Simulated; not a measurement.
All-electron atom: neutral moscovium in [Rn] 5f13.5 6d8 7s2 7p5.5 (fractional occupations, a model configuration).

Calculated with a radial shooting solver on a logarithmic mesh with Libxc functionals: scalar-relativistic Kohn-Sham, PBE, spin-polarised, spherical densities, finite nucleus; open shells are filled with parallel spins first (spin-orbit coupling, left out, can overturn this in heavy ions); Fermi nuclear charge, rms radius 6.1 fm (estimated from 0.836 A^(1/3) + 0.57 fm).

Energy parts (Ry):
total: -100845.8762
kinetic: 136857.0401
electron-nucleus: -271646.3196
Hartree: 35378.6442
exchange-correlation: -1435.2409

Orbitals (lengths in bohr, moments of r in powers of bohr; r(90%) holds 90 % of the orbital's charge):
orbital  occ.  eigenvalue (Ry)  r(90%)   <1/r>      <r^4>
1s up       1        -15204.67  0.0179   201.2  5.218e-08
1s down     1        -15204.67  0.0179   201.2  5.218e-08
2s up       1        -3139.259  0.0621   47.48  6.221e-06
2s down     1        -3139.250  0.0621   47.48  6.221e-06
2p up       3        -2310.546  0.0662   32.56  8.049e-06
2p down     3        -2310.537  0.0662   32.56  8.049e-06
3s up       1        -848.2847   0.152   16.76  0.0002233
3s down     1        -848.2697   0.152   16.76  0.0002233
3p up       3        -628.0951   0.170   12.76  0.0003484
3p down     3        -628.0785   0.170   12.76  0.0003484
3d up       5        -501.9625   0.162   11.41  0.0002845
3d down     5        -501.9455   0.162   11.41  0.0002845
4s up       1        -246.8739   0.313   7.304   0.004148
4s down     1        -246.8585   0.313   7.304   0.004148
4p up       3        -175.7219   0.357   5.823   0.007013
4p down     3        -175.7094   0.357   5.823   0.007012
4d up       5        -127.7975   0.377   5.189   0.008558
4d down     5        -127.7828   0.377   5.190   0.008556
4f up       7        -84.34183   0.368   4.819   0.007636
4f down     7        -84.32339   0.368   4.819   0.007634
5s up       1        -66.96345   0.603   3.471    0.05859
5s down     1        -66.91840   0.603   3.472    0.05857
5p up       3        -43.10080   0.706   2.799     0.1100
5p down     3        -43.05161   0.706   2.800     0.1099
5d up       5        -25.43100   0.806   2.398     0.1841
5d down     5        -25.38064   0.806   2.398     0.1838
5f up       7         -9.37446   0.972   1.984     0.3865
5f down   6.5         -9.31747   0.971   1.986     0.3840
6s up       1        -14.00738    1.20   1.615     0.9218
6s down     1        -13.93223    1.20   1.619     0.9165
6p up       3         -7.23104    1.50   1.249      2.230
6p down     3         -7.12666    1.50   1.252      2.224
6d up       5         -2.30370    2.02  0.9305      7.387
6d down     3         -2.19240    2.04  0.9281      7.586
7s up       1         -1.78368    2.75  0.6731      25.02
7s down     1         -1.70584    2.77  0.6659      26.08
7p up       3         -0.49556    4.18  0.4455      134.5
7p down   2.5         -0.45817    4.28  0.4366      147.1

The highest occupied level is 7p down at -6.234 eV. The spin density at the nucleus is -22.3 e/bohr^3 (1s -2.3, 2s -15.5, 3s -9.4, 4s 24.1, 5s -34.4, 6s -99.6, 7s 114.9). Spin moment in Bohr magnetons: 3. The electron density at the nucleus is 5.385e+07 e/bohr^3 (large components only).

Cost: the calculation behind this took 0.52 s on one thread (processor not recorded).
